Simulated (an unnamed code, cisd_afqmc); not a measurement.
Species: Ni, charge 0, singlet. This singlet is the closed-shell 3d10 state, an excited state 1.8 eV above the triplet at CCSD(T)/aug-cc-pwCVQZ-DK (unnamed code). It isn't the atom's lowest singlet, which is open-shell (3d9 4s1). Another closed-shell determinant lies lower at HF (-1518.9725 Eh in cc-pwCVTZ-DK) but higher at CCSD(T).

Total energies in cc-pwCVTZ-DK, 18 correlated electrons, 5 frozen orbitals. Open shells are spin-unrestricted; no spin-orbit coupling. The -DK rows use spin-free X2C, correlate 3s3p of the metal (1s2s2p frozen) and give its partners the cc-pVXZ-DK valence sets. AFQMC/CISD: phaseless, guided by CISD from CCSD amplitudes; bars are statistical, one sigma. Outlying blocks are dropped, and bars are widened where a walk drifts. Over all cases where full CI ran beside it in this data, AFQMC minus full CI had a median of +0.1 mEh and passed +0.4 mEh in a tenth of the cases. The T1 diagnostic of Ni ([Ni], singlet) reaches 0.026 in the sets run. The restricted determinant of Ni ([Ni], singlet) is unstable towards broken spin symmetry in at least one set run.

```
method         program          energy (Eh)  minus CCSDT(Q) (mEh)
----------  ----------  -------------------  --------------------
HF             unnamed          -1518.87338                923.92
MP2            unnamed          -1519.94677               -149.46
CCSD           unnamed          -1519.76060                 36.70
CCSD(T)        unnamed          -1519.79974                 -2.43
CCSDT(Q)       unnamed          -1519.79731                  0.00
AFQMC/CISD  cisd_afqmc  -1519.8047 ± 0.0005            -7.4 ± 0.5
```
